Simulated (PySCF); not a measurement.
acetaldehyde (C₂H₄O), singlet, geometry from GFN2-xTB, with bond 6-4 at 1.8 times its length.

Input for PySCF:
```python
from pyscf import gto, scf, dft

mol = gto.Mole()
mol.atom = '''
    O     1.20672607    0.36644457    0.00642545
    C     0.01248163    0.45228741    0.00327029
    H    -0.48852236    1.44192608    0.00875885
    C    -0.94393043   -0.69704107   -0.00795782
    H    -0.41035964   -1.64366932   -0.01303637
    H    -2.09945620   -0.58882647    1.57072406
    H    -1.58034451   -0.62436951   -0.88808855
'''
mol.basis = 'sto-3g'
mol.verbose = 4
mol.build()

mf = dft.RKS(mol)
mf.xc = 'pbe'
mf.kernel()
mo_i, mo_e, stable_i, stable_e = mf.stability(internal=True, external=True, return_status=True, nroots=6, tol=1e-6)
print('internally stable:', stable_i, ' externally stable:', stable_e)
if not stable_e:
    umf = mf.to_uhf() if not hasattr(mf, 'xc') else mf.to_uks()
    umf.scf_summary = {}
    umf.kernel(umf.make_rdm1(mo_e, umf.mo_occ))
```

Q: What does this run give for the HOMO-LUMO gap, number of basis functions, HOMO energy, Mulliken (on the basis functions themselves) charges in atom order, dipole moment?

A: 
```
Item                                                                                                                         Result
------------------------------------------------------------------  ---------------------------------------------------------------
HOMO-LUMO gap                                                                                                               2.09 eV
number of basis functions                                                                                                        19
HOMO energy                                                                                                                -2.75 eV
Mulliken (on the basis functions themselves) charges in atom order  O1 -0.16, C2 0.08, H3 0.06, C4 -0.18, H5 0.09, H6 0.01, H7 0.10
dipole moment                                                                                                                1.31 D
```
